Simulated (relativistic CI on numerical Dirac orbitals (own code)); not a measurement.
Computed by Dirac-Coulomb-Breit CI, orbitals from a KLI potential per configuration, model QED (radiative potential, 1s self-energy scaled to tabulated hydrogen-like ionisation energies), unscaled Slater integrals (own radial code, finite nucleus).

The strongest absorption lines from the ground level of an ion, among the configurations computed and to levels below about 1110 eV (vacuum wavelength in nm, gf): 1.1608 (0.51), 1.3468 (0.00044), 1.3555 (0.036), 1.3710 (0.0021), 1.3952 (0.69), 1.4092 (0.0035), 1.4139 (0.12), 1.4160 (0.0024).

Question: Which ion is it?
A. Cn⁵²⁺
B. Rf⁴⁴⁺
C. Hs⁴⁸⁺
D. Lv⁵⁶⁺

Answer: C. Hs⁴⁸⁺ has 60 electrons and the ground level 4d10 4f14 1S_0; the strongest line goes to 4d10 4f13 5d 1P°_1. The pattern of lines fixes the number of electrons, and along that sequence the line energies rise steadily with the charge (about as its square where n changes within one kind of shell, about linearly where n is kept but much faster in heavy ions where fine structure, which grows about as Z⁴, sets the gap, and irregularly where shells cross), which fixes Z. Configurations outside the model, such as inner-shell arrays, can give stronger lines. At this charge energies of transitions that change n are usually good to better than 1 %, and those within a shell (Δn = 0) to a few per cent.

LS names give the leading component of a level, which can be under half, so a name can repeat, a term be missing and a line seem to break the LS rules.

The calculation behind this needed 2.6 s of wall time on one thread (processor not recorded).
